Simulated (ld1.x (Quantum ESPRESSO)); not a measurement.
## Scattering properties, TM potential for Mg

```json
{"Element": "Mg (Z = 12)", "Generator": "ld1.x (Quantum ESPRESSO) 7.5", "Type": "norm-conserving Troullier–Martins (Kleinman–Bylander form)", "Functional": "revPBE", "Relativity": "scalar-relativistic", "Frozen core": "[He]", "Valence charge": "10", "Reference configuration": "2s2 2p6 3s2 3p0", "Partial waves": "2p (bound): rc 1.00 bohr; 3d channel at -0.1 Ry: rc 0.80 bohr; 2s (bound): rc 0.70 bohr", "Local potential": "the s channel", "Core correction": "none"}
```

Occupied shells without a wave of their own: 3s. They enter only through the test configuration that unscreens the potential.

The phase is arctan(r·u′/u) with u = r·R(r), unwrapped; energies in Ry, scanned from -8 to 5 Ry. A pole is an energy at which the radial function vanishes at the test radius. The pseudo phase is shifted by a multiple of π to meet the all-electron one at the reference energy, and phase errors are pseudo minus all-electron; the curves can meet again beyond the range given. Levels narrower than the energy grid can be missing from the lists of poles.

```csv
channel,radius (bohr),reference energy (Ry),"poles, all-electron","poles, pseudo",unbroken range about the reference energy with phases within 0.05 rad,phase error 1 Ry above the reference energy (rad)
s,1.10,-5.88,-3.63,-3.64,the whole range,-0.000
p,1.10,-3.43,-1.49,-1.48,the whole range,+0.001
d,1.10,-0.10,none,none,the whole range,+0.000
```

Phases in the p channel:

```csv
E (Ry),all-electron,pseudo
-8.00,1.138,1.139
-7.52,1.105,1.106
-7.04,1.063,1.064
-6.56,1.006,1.008
-6.08,0.927,0.929
-5.60,0.807,0.809
-5.12,0.610,0.613
-4.64,0.266,0.269
-4.16,-0.273,-0.271
-3.68,-0.805,-0.805
-3.20,-1.141,-1.141
-2.72,-1.334,-1.334
-2.24,-1.454,-1.453
-1.76,-1.535,-1.534
-1.28,-1.595,-1.593
-0.80,-1.642,-1.639
-0.32,-1.680,-1.677
0.16,-1.714,-1.710
0.64,-1.744,-1.739
1.12,-1.771,-1.766
1.60,-1.798,-1.792
2.08,-1.825,-1.817
2.56,-1.851,-1.842
3.04,-1.879,-1.868
3.52,-1.908,-1.895
4.00,-1.940,-1.924
4.48,-1.975,-1.955
4.96,-2.014,-1.990
```

The calculation behind this took 2.7 s on one thread (processor not recorded).
